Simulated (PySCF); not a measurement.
These 4 structures share the formula C4H8FNSi2. Method: PBE0-D3(BJ)/def2-SVP geometry optimisation, gas phase (PySCF 2.14.0). One conformer each; no zero-point energy, no entropy. No frequencies were run at this level. Point groups hold within 0.08 Å.

Task: Rank from lowest to highest electronic energy at this level (kcal/mol).
A. `[N:1]#[C:2][C@@H:3]1[SiH2:4][SiH2:5][CH2:6][C@@H:7]1[F:8]` with C2–C3–Si4–Si5 -155°, C3–Si4–Si5–C6 2°, Si4–Si5–C6–C7 26°, Si5–C6–C7–F8 62°
B. `[N:1]#[C:2][Si@@H:3]1[SiH2:4][CH2:5][CH2:6][C@H:7]1[F:8]` with C2–Si3–Si4–C5 -108°, Si3–Si4–C5–C6 25°, Si4–C5–C6–C7 -52°, C5–C6–C7–F8 -61°
C. `[N:1]#[C:2][C@@H:3]1[CH2:4][SiH2:5][SiH2:6][C@H:7]1[F:8]` with C2–C3–C4–Si5 -70°, C3–C4–Si5–Si6 -26°, C4–Si5–Si6–C7 -1°, Si5–Si6–C7–F8 -88°
D. `[CH:1]#[C:2][Si@@H:3]1[CH2:4][C@@H:5]([F:6])[SiH2:7][NH:8]1` with C2–Si3–C4–C5 -87°, Si3–C4–C5–F6 -164°, C4–C5–Si7–N8 31°, C5–Si7–N8–Si3 -9°

Result: B (0.0), A (1.2), D (2.0), C (9.8).

Neighbours under 2.5 kcal/mol apart (N#C[Si@@H]1[SiH2]CC[C@H]1F and N#C[C@@H]1[SiH2][SiH2]C[C@@H]1F; N#C[C@@H]1[SiH2][SiH2]C[C@@H]1F and C#C[Si@@H]1C[C@@H](F)[SiH2]N1) can change places with a better method, another conformer or zero-point energy.

```
                         SMILES      E (Eh)  E rel (kcal/mol)  dipole (D)  point group       A, B, C (MHz)
     N#C[Si@@H]1[SiH2]CC[C@H]1F  -889.81933               0.0        3.00           C1   1815, 1152, 915.5
N#C[C@@H]1[SiH2][SiH2]C[C@@H]1F  -889.81734               1.2        4.80           C1   2404, 1106, 890.6
  C#C[Si@@H]1C[C@@H](F)[SiH2]N1  -889.81618               2.0        2.23           C1  2303, 957.9, 816.7
 N#C[C@@H]1C[SiH2][SiH2][C@H]1F  -889.80375               9.8        2.23           C1    1579, 1352, 1117
```

Task: How do the relative energies change in single points at wB97X-D/def2-SVPD (no added dispersion term) on the same geometries?

Result: 
```tsv
SMILES	PBE0-D3(BJ)/def2-SVP (kcal/mol)	wB97X-D/def2-SVPD (kcal/mol)	shift
N#C[Si@@H]1[SiH2]CC[C@H]1F	0.0	1.7	+1.7
N#C[C@@H]1[SiH2][SiH2]C[C@@H]1F	1.2	5.5	+4.3
C#C[Si@@H]1C[C@@H](F)[SiH2]N1	2.0	0.0	-2.0
N#C[C@@H]1C[SiH2][SiH2][C@H]1F	9.8	13.6	+3.8
```

Each column counts from its own lowest isomer. C#C[Si@@H]1C[C@@H](F)[SiH2]N1 becomes the lowest; the largest shift is 4.3 kcal/mol.

Task: As an exercise, what shares would exp(−E/RT) give at 500 K from these electronic energies alone (no entropy, no degeneracies)?

Result: RT = 0.994 kcal/mol: N#C[Si@@H]1[SiH2]CC[C@H]1F 70.3 %, N#C[C@@H]1[SiH2][SiH2]C[C@@H]1F 20.0 %, C#C[Si@@H]1C[C@@H](F)[SiH2]N1 9.7 %, N#C[C@@H]1C[SiH2][SiH2][C@H]1F under 0.1 %.

Wall time of the runs with 16 atoms in the input: TDDFT wB97X-D/def2-SVPD (4 runs), 39 to 88 s each; PBE0-D3(BJ)/def2-SVP geometry optimisation (4 runs), 58 to 74 s each. They ran on one thread of Intel Xeon 6975P-C (where recorded). The times give a sense of scale, and aren't a controlled comparison. Some hosts were shared with other jobs.
